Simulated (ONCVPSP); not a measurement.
## radium (Ra), ONCV: configuration errors across variants

| Quantity | Value |
| --- | --- |
| Element | Ra |
| Generator | ONCVPSP 4.0.1 |
| Type | optimised norm-conserving Vanderbilt (ONCV) |
| Functional | PBE |
| Relativity | scalar-relativistic |
| Frozen core | [Xe] 4f14 5d10 |
| Valence charge | 10 |
| Reference configuration | 6s2 6p6 7s1 (charge +1) |
| Partial waves | 6s+7s: rc 2.40 bohr, ncon 4, nbas 8, qcut 4.8 1/bohr, 2 projectors; 6p: rc 2.45 bohr, ncon 3, nbas 7, qcut 3.3 1/bohr, 2 projectors, debl 1.1 Ha; d scattering state at 0.05 Ha: rc 2.35 bohr, ncon 4, nbas 7, qcut 4 1/bohr, local |
| Local potential | the d channel |
| Core correction | none |

All-electron excitation energies from the reference (eV): (1) 6s2 6p6 7s2 -5.446; (2) 6s2 6p6 7s0 10.147; (3) 6s2 6p6 7s1.5 -3.276; (4) 6s2 6p6 6d1 7s0 1.634.

6 further variants failed, have other tests or too few solved ones, and are left out.

A true bound ghost makes a file unfit for plane-wave use even where its test errors are small: the radial tests pick states by their node count and pass the ghost by.

Errors AE − PS in meV (a dash: test not solved or not reliable):

```json
{"change": "base", "(1)": "+1.2", "(2)": "-0.5", "(3)": "+0.7", "(4)": "+7.1", "bound ghosts": "none", "GHOST(+) flags above zero": "s"}
{"change": "d: rc 1.66", "(1)": "+1.2", "(2)": "-0.5", "(3)": "+0.7", "(4)": "+33", "bound ghosts": "s, p", "GHOST(+) flags above zero": "none"}
{"change": "d: rc 2", "(1)": "+1.2", "(2)": "-0.5", "(3)": "+0.7", "(4)": "+14", "bound ghosts": "none", "GHOST(+) flags above zero": "s"}
{"change": "d: rc 2.26", "(1)": "+1.2", "(2)": "-0.5", "(3)": "+0.7", "(4)": "+7.9", "bound ghosts": "none", "GHOST(+) flags above zero": "s"}
```

**Question.** Give the same row for: d: rc 1.86.

**Answer.** +1.2, -0.5, +0.7, +19; bound ghosts: s; GHOST(+) flags above zero: p.

Timing: 5 timed runs behind this took 5 to 5.3 s of wall time each (median 5 s), on one thread (processor not recorded).
